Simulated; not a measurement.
Species: Eu4+. Configuration: [Kr] 4d10 4f5 5s1 5p6 6s1 (not the ground configuration). Method: scalar-relativistic Kohn-Sham, r2SCAN, spin-polarised, spherical densities, finite nucleus; open shells are filled with parallel spins first (spin-orbit coupling, left out, can overturn this in heavy ions); meta-GGA in the generalised Kohn-Sham scheme; Fermi nuclear charge, rms radius 5.1115 fm; computed with a radial shooting solver on a logarithmic mesh with Libxc functionals.

Normalised radial functions P(r) = r R(r), r in bohr:

r         5s down
0.001074   0.0456
0.001667   0.0646
0.002609   0.0899
0.004052   0.1195
0.006291   0.1486
0.009847   0.1638
0.01529    0.1394
0.02374    0.0453
0.03716   -0.1229
0.05769   -0.2567
0.08958   -0.1454
0.1402     0.2452
0.2177     0.3199
0.338     -0.3037
0.5291    -0.4566
0.8215     0.5322
1.276      1.0292
1.996      0.4867
3.1        0.0652
4.813      0.0013
7.534      0.0000

5s down (empty): eigenvalue -93.467 eV, 4 radial nodes at r = 0.0272, 0.108, 0.281, 0.666 bohr, <r> = 1.32 bohr, 90 % of the charge inside 1.89 bohr.

Run time: the run behind this needed 0.22 s of wall time on one thread (processor not recorded).
